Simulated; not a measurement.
`C=CSBO`. Charge 0, multiplicity 1.

Z-matrix (Å, degrees):
```
C
C 1 1.327
H 1 1.084 2 118.9
H 1 1.080 2 122.9 3 -180.0
S 2 1.758 1 130.3 3 -180.0
H 2 1.086 1 120.0 3 -0.0
B 5 1.795 2 110.4 1 -0.1
O 7 1.355 5 124.6 2 0.0
H 7 1.199 5 113.4 2 -180.0
H 8 0.960 7 112.4 5 -180.0
```

Give the diagnostics of a CCSD(T)/def2-TZVPP run (frozen core, the Gaussian-basis code of the program). (Best estimate.)

The program gave: T1 = 0.0135, largest single amplitude 0.030, largest double 0.052, (T) share of the correlation energy 4.3 %, 9 CCSD cycles. The RHF solution is stable towards an unrestricted one. T1 lies under the customary mark of 0.02 for closed shells.
